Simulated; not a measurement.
Input file for `C[Si](C)(C)[CH2][In]([Cl])[Cl]`:

```yaml
crystal:
  periodic: [false, false, false]
  atoms:
    - {symbol: C, position_ang: [0.610263, 1.279987, -1.892425]}
    - {symbol: Si, position_ang: [0.071416, 0.133140, -0.514756]}
    - {symbol: C, position_ang: [1.507875, -0.959152, 0.002550]}
    - {symbol: C, position_ang: [-1.368260, -0.926855, -1.059982]}
    - {symbol: C, position_ang: [-0.464107, 1.157283, 0.972942]}
    - {symbol: In, position_ang: [-0.558461, -0.050745, 2.715977]}
    - {symbol: Cl, position_ang: [0.762356, 0.215219, 4.610522]}
    - {symbol: Cl, position_ang: [-1.940068, -1.916560, 2.912335]}
    - {symbol: H, position_ang: [1.457073, 1.898787, -1.584261]}
    - {symbol: H, position_ang: [0.915220, 0.711018, -2.775194]}
    - {symbol: H, position_ang: [-0.202635, 1.947666, -2.189383]}
    - {symbol: H, position_ang: [1.200088, -1.725949, 0.722763]}
    - {symbol: H, position_ang: [1.924248, -1.489915, -0.858030]}
    - {symbol: H, position_ang: [2.317406, -0.377361, 0.452694]}
    - {symbol: H, position_ang: [-2.213304, -0.310597, -1.378634]}
    - {symbol: H, position_ang: [-1.715107, -1.578261, -0.252825]}
    - {symbol: H, position_ang: [-1.084644, -1.562770, -1.902928]}
    - {symbol: H, position_ang: [0.236998, 1.964510, 1.198363]}
    - {symbol: H, position_ang: [-1.456337, 1.590545, 0.820273]}
basis:
  gaussian: {orbitals: def2-TZVPP}
correlation: {method: ccsd_t}
output: {orbitals: {seedname: orbitals}}
```

```sh
$ dft run in.yaml --threads 4 --pin off --events-out ev --progress --plain --max-ram 66560MiB --backend cuda --devices 0, --max-vram 37GiB
```

Output of the program, abridged:

```
Functional definition: HF
2788 factors; integrals over basis functions are off by at most 1.1e-3 eV
mean field evaluation 1: about -42315.0138 eV, gradient 4.8e1 eV
mean field evaluation 2: about -42315.2260 eV, gradient 4.8e1 eV
mean field evaluation 4: about -42321.2742 eV, gradient 4.7e0 eV
mean field evaluation 8: about -42321.3607 eV, gradient 2.9e-1 eV
mean field -42321.36105740 eV, -1555.2813324105 hartree, gradient 4.5e-6 eV, S^2 0.000000; 0 other end points of the search recorded, 0 dependent functions left out
23 core orbitals not correlated: weight in the atoms' cores, before any rotation towards them, 1.000 or more for the frozen orbitals, at most 0.000 for the correlated occupied ones
reference -42321.36105740 eV, -1555.2813324105 hartree; 29, 29 occupied and 402, 402 virtual orbitals, 2788 factors
second order -40.61567089 eV of doubles, -0.00000000 eV of singles
cycle   1  -41.73978669 eV  change    -1.1e0 eV  update   1.3e-1
cycle   2  -42.64656981 eV  change   -9.1e-1 eV  update   3.6e-2
cycle   3  -42.81399933 eV  change   -1.7e-1 eV  update   1.9e-2
cycle   4  -42.80144396 eV  change    1.3e-2 eV  update   4.7e-3
cycle   5  -42.79819525 eV  change    3.2e-3 eV  update   2.2e-3
cycle   6  -42.79846842 eV  change   -2.7e-4 eV  update   5.9e-4
cycle   7  -42.79831373 eV  change    1.5e-4 eV  update   2.4e-4
cycle   8  -42.79827589 eV  change    3.8e-5 eV  update   7.7e-5
cycle   9  -42.79831128 eV  change   -3.5e-5 eV  update   3.4e-5
perturbative correction -1.72197363 eV, -0.0632813639 hartree
Total energy: -42365.88134231 eV, -1556.9174227043 hartree
```

Hardware: 4 threads of an AMD EPYC 7R13 on a shared host and a share of an NVIDIA H100 80 GB. Wall time 34 s, peak host memory 1.1 GiB.

Correlation energy per correlated electron: -0.768 eV. T1 diagnostic: 0.0114.
